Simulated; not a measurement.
The numbers below are computed, except where a source is named.
Species: Og. Configuration: [Rn] 5f14 6d10 7s2 7p6 (a chosen configuration; the ground configuration is not known).

Level of theory: scalar-relativistic Kohn-Sham, SCAN, spin-polarised, spherical densities, finite nucleus; meta-GGA in the generalised Kohn-Sham scheme; Fermi nuclear charge, rms radius 6.14 fm (estimated from 0.836 A^(1/3) + 0.57 fm) (a radial shooting solver on a logarithmic mesh with Libxc functionals).

Energy parts (hartree):
| part | energy |
|---|---|
| total | -54165.3912 |
| kinetic | 75595.5281 |
| electron-nucleus | -147834.8146 |
| Hartree | 18830.3180 |
| exchange-correlation | -756.4228 |

Orbitals (lengths in bohr, moments of r in powers of bohr; <r^-3> diverges for s and p1/2):
orbital  occ.  eigenvalue (hartree)      <r^2>  <r^-3>
1s          2             -8191.421  0.0001153       -
2s          2             -1717.040   0.001662       -
2p          6             -1234.721   0.001857  151100
3s          2             -467.4449    0.01097       -
3p          6             -339.5567    0.01389   40780
3d         10             -270.4854    0.01203    3266
4s          2             -138.0870    0.04895       -
4p          6             -96.79949    0.06450   12130
4d         10             -70.48700    0.06995   924.0
4f         14             -47.23417    0.06246   216.2
5s          2             -38.23100     0.1857       -
5p          6             -24.35641     0.2556    3592
5d         10             -14.53468     0.3226   248.3
5f         14              -5.72055     0.4296   45.83
6s          2              -8.11452     0.7212       -
6p          6              -4.12541      1.119   813.3
6d         10              -1.33834      1.911   40.59
7s          2              -1.02070      3.678       -
7p          6              -0.27355      8.180   91.13

The highest occupied level is 7p at -7.444 eV. The density falls to 0.001 e/bohr^3 at r = 4.76 bohr. Summed over all electrons, <r^2> = 97.15 bohr^2, which gives a Langevin (diamagnetic) susceptibility term of -76.9 x 10^-6 cm^3/mol.

The calculation behind this took 0.52 s of wall time on one thread (processor not recorded).
